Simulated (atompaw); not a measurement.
**Plane-wave convergence, PAW (atompaw) potential for hydrogen**

hydrogen (H), PAW, made with atompaw 4.2.0.5 (PBE, scalar-relativistic). Core none, reference 1s1. Waves: 1s (bound): rc 0.95 bohr; 1s channel at 2.7 Ry: rc 0.95 bohr; 2p channel at 0.2 Ry: rc 0.85 bohr; 2p channel at 1.35 Ry: rc 0.95 bohr. Local part: bessel scheme, radius 0.85 bohr. Core correction: none. Augmentation charge: besselshape compensation charge, radius 0.85 bohr; PAW radius 0.95 bohr; waves and projectors: custom rrkj vanderbiltortho.

The pseudo-atom Hamiltonian at the reference potential is diagonalised in spherical Bessel functions j_l(qr) that vanish at 20 bohr, with q² up to the cutoff. All-electron valence levels (Ry): 1s -0.4772.

Task: How do the lowest levels (Ry) of each channel move with the cutoff, and are there ghosts?

Result:

```json
{"cutoff (Ry)": "8", "s #1": "-0.4268", "s #2": "0.0124", "p #1": "0.0293", "p #2": "0.0998", "d #1": "0.0770", "d #2": "0.1845", "f #1": "0.1190", "Σ f·Δε (mRy)": "50.4"}
{"cutoff (Ry)": "12", "s #1": "-0.4507", "s #2": "0.0111", "p #1": "0.0293", "p #2": "0.0998", "d #1": "0.0770", "d #2": "0.1845", "f #1": "0.1190", "Σ f·Δε (mRy)": "26.5"}
{"cutoff (Ry)": "15", "s #1": "-0.4584", "s #2": "0.0107", "p #1": "0.0293", "p #2": "0.0998", "d #1": "0.0770", "d #2": "0.1845", "f #1": "0.1190", "Σ f·Δε (mRy)": "18.8"}
{"cutoff (Ry)": "21", "s #1": "-0.4699", "s #2": "0.0102", "p #1": "0.0293", "p #2": "0.0998", "d #1": "0.0770", "d #2": "0.1845", "f #1": "0.1190", "Σ f·Δε (mRy)": "7.3"}
{"cutoff (Ry)": "25", "s #1": "-0.4724", "s #2": "0.0100", "p #1": "0.0293", "p #2": "0.0998", "d #1": "0.0770", "d #2": "0.1845", "f #1": "0.1190", "Σ f·Δε (mRy)": "4.8"}
{"cutoff (Ry)": "35", "s #1": "-0.4760", "s #2": "0.0099", "p #1": "0.0293", "p #2": "0.0998", "d #1": "0.0770", "d #2": "0.1845", "f #1": "0.1190", "Σ f·Δε (mRy)": "1.2"}
{"cutoff (Ry)": "40", "s #1": "-0.4767", "s #2": "0.0098", "p #1": "0.0293", "p #2": "0.0998", "d #1": "0.0770", "d #2": "0.1845", "f #1": "0.1190", "Σ f·Δε (mRy)": "0.5"}
{"cutoff (Ry)": "50", "s #1": "-0.4771", "s #2": "0.0098", "p #1": "0.0293", "p #2": "0.0998", "d #1": "0.0770", "d #2": "0.1845", "f #1": "0.1190", "Σ f·Δε (mRy)": "0.1"}
{"cutoff (Ry)": "400", "s #1": "-0.4772", "s #2": "0.0098", "p #1": "0.0293", "p #2": "0.0998", "d #1": "0.0770", "d #2": "0.1845", "f #1": "0.1190", "Σ f·Δε (mRy)": "0.0"}
```

Result: no extra level below or beside the all-electron valence levels (s, p, d, f tested); 10 mRy is reached at 21 Ry and 1 mRy at 40 Ry.

The atompaw run behind this took 0.33 s of wall time on one thread (processor not recorded).
